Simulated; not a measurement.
Reactions of CH₈N₂Si₂, SMILES `N=C([SiH3])[SiH2]N`.

Isolated molecules relaxed with PBE0-D4/def2-TZVP; ΔE leaves out vibrations. CCSD(T)/CBS is the MP2 limit (def2-TZVPP, def2-QZVPP) plus CCSD(T) − MP2 in def2-TZVPP, frozen cores. This one scheme is used for every species, atoms too. Double bonds are as drawn, so ΔE can hold a change between cis and trans. DFT in def2-TZVPP. No spin–orbit coupling; open shells (•) take unrestricted orbitals. Spin–orbit coupling would lower the free atoms: a little for C, Si. Elements past krypton have def2 core potentials. Bonds to Br, Te are less sure, by a few kJ/mol each and by 10 to 20 or more in all where they break to atoms, as the def2 sets lack core-valence functions. Scalar relativity is left out up to krypton. Each species was taken in one conformer, which may not be the lowest.

| reaction | CCSD(T)/CBS(def2) (kJ/mol) |
| --- | --- |
| `N=C([SiH3])[SiH2]N` + `C[SiH2]O` → `C[SiH2]O[SiH3]` + `N=C[SiH2]N` | ? |
| `N=C([SiH3])[SiH2]N` + `B/C=C/O` → `B/C=C/O[SiH3]` + `N=C[SiH2]N` | -82 |
| `N=C([SiH3])[SiH2]N` + `N[SiH](N)O` → `N[SiH2]N[SiH](N)O` + `N=C[SiH3]` | -85 |
| `N=C([SiH3])[SiH2]N` + H₂Te → `N[SiH2][TeH]` + `N=C[SiH3]` | -71 |
| `N=C([SiH3])[SiH2]N` + `N[SiH](F)S` → `N[SiH2]S[SiH](N)F` + `N=C[SiH3]` | -79 |
| `N=C([SiH3])[SiH2]N` + `N[SiH](S)Cl` → `N[SiH2]S[SiH](N)Cl` + `N=C[SiH3]` | ? |
| `N=C([SiH3])[SiH2]N` + `[CH3][AlH][Br]` → `[SiH3][CH2][AlH][Br]` + `N=C[SiH2]N` | -20 |
| `N=C([SiH3])[SiH2]N` → C• + 8 H• + 2 N• + 2 Si• | ? |
| `N=C([SiH3])[SiH2]N` → `N=C[SiH3]` + `N[SiH]` | 152 |
| `N=C([SiH3])[SiH2]N` + CH₃OH → `CO[SiH2]N` + `N=C[SiH3]` | -114 |

(1) Fill in the missing values. (Estimate.)

Largest T1 diagnostic: 0.015, for `N[SiH]`.

Answers

(1) The calculation gave: `N=C([SiH3])[SiH2]N` + `C[SiH2]O` → `C[SiH2]O[SiH3]` + `N=C[SiH2]N`: -115.9 kJ/mol; `N=C([SiH3])[SiH2]N` + `N[SiH](S)Cl` → `N[SiH2]S[SiH](N)Cl` + `N=C[SiH3]`: -81.4 kJ/mol; `N=C([SiH3])[SiH2]N` → C• + 8 H• + 2 N• + 2 Si•: +4395.8 kJ/mol.

Wall times of runs on species here (3 to 15 atoms): PBE0-D4/def2-TZVPP single point (20 runs), 0.25 to 6.5 s each on 2 to 4 threads, plus one NVIDIA H100 GPU for 3 of the runs; PBE0-D4/def2-TZVP vibrational analysis (12 runs), 1.5 s to 6.1 min each on 2 threads. They ran on various AMD EPYC and Arm Neoverse processors (where recorded). Some hosts and some GPUs were shared, so the times are rough. The program was a development build.
